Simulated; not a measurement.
A set of 12 reactions (ligand exchange), with CCSD(T)/CBS values in kJ/mol:

| reaction | ΔE |
| --- | --- |
| `O[SiH](F)NBS` + H₂Se → `O[SiH](F)[SeH]` + `NBS` | 1.6 |
| `N#[C][Sn]([Cl])([Cl])[Cl]` + H₂S → `[SH][Sn]([Cl])([Cl])[Cl]` + `C#N` | -61.9 |
| `N[Si]1(Cl)CO1` + `[NH2][AlH2]` → `[AlH2][NH][Si]1(Cl)CO1` + NH₃ | -8.9 |
| `FC#[C][GeH2][SiH3]` + `OB(O)O` → `OB(O)O[SiH3]` + `FC#[C][GeH3]` | -70.7 |
| `C[SiH2]C[SiH2]F` + `NC[SiH3]` → `F[SiH2]NC[SiH3]` + `C[SiH2]C` | -55.4 |
| `C[O][SnH]([OH])[Cl]` + HBr → `[OH][SnH]([Cl])[Br]` + CH₃OH | -78.2 |
| `[CH3][Al]1[BH][S]1` + CH₃NH₂ → `C[NH][Al]1[BH][S]1` + CH₄ | -81.2 |
| `N[SiH](F)[O][SbH2]` + `[NH2][GeH2][NH2]` → `[NH2][GeH2][NH][SiH](N)F` + `[OH][SbH2]` | 42.3 |
| `O=C[SiH2][SiH3]` + HBr → `O=C[SiH2]Br` + SiH₄ | -92.4 |
| `NB(O)F` + H₂S → `NB(F)S` + H₂O | 53.6 |
| `[CH3][AlH][SiH2][SbH2]` + `CC(=N)O` → `C/C(O)=[N]\[SbH2]` + `[CH3][AlH][SiH3]` | 81.3 |
| `C=C[CH2][GeH3]` + `O=C[SeH]` → `O=C[Se][GeH3]` + `C=CC` | -80.7 |

Computed with an electronic-structure code on PBE0-D4/def2-TZVP structures; ΔE is electronic, products minus reactants. CBS: MP2 limit from def2 TZ/QZ plus the TZ coupled-cluster correction, frozen cores. This one scheme is used for every species. Functionals use def2-TZVPP. B3LYP here is the variant with VWN-RPA as its local correlation; programs differ in this. def2 core potentials past Kr. For Br, Ge, Sb, Se, Sn outer-core shells are correlated without core-valence functions, which leaves a few kJ/mol of doubt a bond. Scalar relativity is left out up to krypton. Each species was taken in one conformer, which may not be the lowest.

Give the mean, mean absolute and largest difference (level minus CCSD(T)/CBS, kJ/mol) for: PBE-D4, PBE0-D4, B3LYP-D4, ωB97X-V, ωB97M-V, B2PLYP, PBE0, MP2/def2-TZVPP, SCS-MP2/def2-TZVPP, CCSD(T)/def2-TZVPP, HF/def2-QZVPP, MP2/def2-QZVPP, MP2/CBS(def2), CCSD/CBS(def2). (An estimate is asked.)

Computed: 
```json
{"level": "PBE-D4", "mean": "2.3", "mean absolute": "7.6", "largest": "21.0"}
{"level": "PBE0-D4", "mean": "1.5", "mean absolute": "6.5", "largest": "14.7"}
{"level": "B3LYP-D4", "mean": "-0.9", "mean absolute": "3.0", "largest": "-8.5"}
{"level": "ωB97X-V", "mean": "0.2", "mean absolute": "2.0", "largest": "-9.1"}
{"level": "ωB97M-V", "mean": "0.1", "mean absolute": "1.6", "largest": "4.1"}
{"level": "B2PLYP", "mean": "-0.6", "mean absolute": "3.2", "largest": "-10.7"}
{"level": "PBE0", "mean": "1.9", "mean absolute": "6.4", "largest": "14.3"}
{"level": "MP2/def2-TZVPP", "mean": "-1.2", "mean absolute": "2.4", "largest": "-6.9"}
{"level": "SCS-MP2/def2-TZVPP", "mean": "-1.1", "mean absolute": "5.0", "largest": "-13.3"}
{"level": "CCSD(T)/def2-TZVPP", "mean": "1.8", "mean absolute": "3.1", "largest": "8.5"}
{"level": "HF/def2-QZVPP", "mean": "-3.1", "mean absolute": "13.3", "largest": "-27.8"}
{"level": "MP2/def2-QZVPP", "mean": "-2.3", "mean absolute": "2.3", "largest": "-9.2"}
{"level": "MP2/CBS(def2)", "mean": "-3.0", "mean absolute": "3.4", "largest": "-10.8"}
{"level": "CCSD/CBS(def2)", "mean": "-0.1", "mean absolute": "1.6", "largest": "3.5"}
```

The largest T1 diagnostic in the set is 0.016, for `O=C[SiH2][SiH3]` (customary mark 0.02).

CCSD(T)/CBS is a level of theory with its own doubt, and the functionals carry their triple-zeta basis error, so these figures describe this set and don't rank the functionals.

Wall-clock times of runs on species here (2 to 14 atoms): PBE-D4/def2-TZVPP single point (46 runs), 0.2 to 5.5 s each on 2 to 4 threads, plus one NVIDIA H100 GPU for one of the runs; B3LYP-D4/def2-TZVPP single point (46 runs), 0.25 to 11 s each on 2 to 4 threads, plus one NVIDIA H100 GPU for one of the runs; wB97X-V/def2-TZVPP single point (46 runs), 0.45 to 14 s each on 2 to 4 threads, plus one NVIDIA H100 GPU for one of the runs; CCSD(T)/def2-QZVPP single point (12 runs), 1.4 to 87 s each on 2 threads, plus one NVIDIA H100 GPU for 2 of the runs; PBE0-D4/def2-TZVP relaxation (46 runs), 0.6 to 93 s each on 2 to 4 threads, plus one NVIDIA H100 GPU for 2 of the runs; PBE0-D4/def2-TZVP vibrational analysis (36 runs), 0.8 s to 9.3 min each on 2 to 4 threads. They ran on various AMD EPYC, Arm Neoverse and Intel Xeon processors (where recorded). Some hosts and some GPUs were shared, and the program was a development build.
